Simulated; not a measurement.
Excited configurations of Ra: one electron is placed in a higher orbital outside [Rn] 7s1. The ground configuration is [Rn] 7s2. All-electron calculation, Dirac Kohn-Sham, PBEsol, spin-unpolarised, spherical densities, point nucleus; open shells fill j = l - 1/2 first. Program: a radial shooting solver on a logarithmic mesh with Libxc functionals. Excitation = E - E(ground); binding = E(ion) - E, where the ion is the core of charge +1; n* = 1/sqrt(2 binding) in atomic units, and the quantum defect is n - n*.

outer orbital,excitation (eV),binding (eV),quantum defect,eigenvalue (eV)
5f5/2,4.472,0.997,1.306,-0.373
6d3/2,1.866,3.602,4.057,-1.192
7p1/2,2.053,3.416,5.004,-1.776
7d3/2,4.070,1.399,3.881,-0.705
7f5/2,4.860,0.608,2.271,-0.349

The Delta-SCF ionisation energy is 5.469 eV (NIST Atomic Spectra Database: 5.278 eV, measured). Self-interaction in the functional shifts the binding energies and quantum defects, so they are the method's values and not measured ones. Spin polarisation and multiplet splitting are left out, so open shells lie too high by an amount that depends on their filling.

Beside tabulated values, note that spin-unpolarised runs miss the spin-polarisation part of the exchange energy of open shells.

Timing: 7 timed runs behind this needed 0.21 to 0.58 s of wall time each (median 0.24 s), on one thread (processor not recorded).
